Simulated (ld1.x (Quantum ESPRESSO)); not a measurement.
Logarithmic derivatives: Am, PAW

Am (Z = 95), PAW, made with ld1.x (Quantum ESPRESSO) 7.5 (BLYP, fully relativistic). Core [Xe] 4f14 5d10, reference 5f6.5 6s2 6p6 6d0.5 7s2 7p0. Waves: 6s (bound): rcut 1.75, rcutus 1.95 bohr; 7s (bound): rcut 1.75, rcutus 1.95 bohr; 6p (bound): rcut 2.30, rcutus 2.60 bohr; 7p (bound, empty): rcut 2.30, rcutus 2.60 bohr; 6d (bound): rcut 4.10, rcutus 4.45 bohr; 6d channel at 1.05 Ry: rcut 4.10, rcutus 4.45 bohr; 5f (bound): rcut 1.50, rcutus 1.75 bohr; 5f channel at 0.4 Ry: rcut 1.50, rcutus 1.75 bohr. Local part: all-electron potential smoothed inside 3.65 bohr (lloc = -1). Core correction: Bessel-smoothed model core, default radius (core density twice the valence density). Augmentation charge: BESSEL, radius 1.45 bohr.

Open shells are filled in proportion to 2j + 1 (rel_dist='average').

The phase is arctan(r·u′/u) with u = r·R(r), unwrapped; energies in Ry, scanned from -6 to 5 Ry. A pole is an energy at which the radial function vanishes at the test radius. The pseudo phase is shifted by a multiple of π to meet the all-electron one at the reference energy, and phase errors are pseudo minus all-electron; the curves can meet again beyond the range given. Levels narrower than the energy grid can be missing from the lists of poles.

**Question.** For each channel, where are the poles, and over which energies does the pseudopotential scatter like the atom?

**Answer.**

```json
{"channel": "s", "radius (bohr)": "4.84", "reference energy (Ry)": "-0.30", "poles, all-electron": "-0.00, 2.39", "poles, pseudo": "-0.00, 2.36", "unbroken range about the reference energy with phases within 0.05 rad": "below 3.5", "phase error 1 Ry above the reference energy (rad)": "-0.002"}
{"channel": "d3/2", "radius (bohr)": "4.84", "reference energy (Ry)": "-0.14", "poles, all-electron": "-0.01, 1.75, 4.73", "poles, pseudo": "-0.01, 1.68, 3.97", "unbroken range about the reference energy with phases within 0.05 rad": "below 2.0", "phase error 1 Ry above the reference energy (rad)": "-0.007"}
{"channel": "d5/2", "radius (bohr)": "4.84", "reference energy (Ry)": "-0.10", "poles, all-electron": "0.05, 1.84, 4.86", "poles, pseudo": "0.05, 1.73, 3.77", "unbroken range about the reference energy with phases within 0.05 rad": "below 1.9", "phase error 1 Ry above the reference energy (rad)": "-0.007"}
{"channel": "f5/2", "radius (bohr)": "4.84", "reference energy (Ry)": "-0.33", "poles, all-electron": "1.34, 3.61", "poles, pseudo": "1.35, 3.76", "unbroken range about the reference energy with phases within 0.05 rad": "below 2.1", "phase error 1 Ry above the reference energy (rad)": "+0.000"}
```

The ghost test of this file was not conclusive.

Phases in the d5/2 channel:

| E (Ry) | all-electron | pseudo |
| --- | --- | --- |
| -6.00 | 1.486 | 1.486 |
| -5.74 | 1.484 | 1.484 |
| -5.48 | 1.482 | 1.482 |
| -5.22 | 1.480 | 1.480 |
| -4.96 | 1.478 | 1.478 |
| -4.70 | 1.475 | 1.475 |
| -4.44 | 1.472 | 1.472 |
| -4.18 | 1.469 | 1.469 |
| -3.92 | 1.466 | 1.466 |
| -3.66 | 1.462 | 1.462 |
| -3.40 | 1.458 | 1.458 |
| -3.14 | 1.454 | 1.454 |
| -2.88 | 1.448 | 1.448 |
| -2.62 | 1.442 | 1.442 |
| -2.36 | 1.435 | 1.435 |
| -2.10 | 1.427 | 1.427 |
| -1.84 | 1.417 | 1.416 |
| -1.58 | 1.404 | 1.403 |
| -1.32 | 1.387 | 1.386 |
| -1.06 | 1.364 | 1.363 |
| -0.80 | 1.328 | 1.326 |
| -0.54 | 1.258 | 1.256 |
| -0.28 | 0.997 | 0.993 |
| -0.02 | -1.420 | -1.421 |
| 0.24 | -1.759 | -1.764 |
| 0.50 | -1.999 | -2.011 |
| 0.76 | -2.913 | -2.943 |
| 1.02 | -4.261 | -4.261 |
| 1.28 | -4.539 | -4.543 |
| 1.54 | -4.643 | -4.655 |
| 1.80 | -4.705 | -4.734 |
| 2.06 | -4.753 | -4.832 |
| 2.32 | -4.803 | -5.165 |
| 2.58 | -4.870 | -7.405 |
| 2.84 | -5.003 | -7.701 |
| 3.10 | -5.536 | -7.777 |
| 3.36 | -7.254 | -7.816 |
| 3.62 | -7.619 | -7.842 |
| 3.88 | -7.725 | -7.862 |
| 4.14 | -7.778 | -7.880 |
| 4.40 | -7.812 | -7.897 |
| 4.66 | -7.837 | -7.914 |
| 4.92 | -7.859 | -7.934 |

The calculation behind this needed 4.2 s of wall time on one thread (processor not recorded).
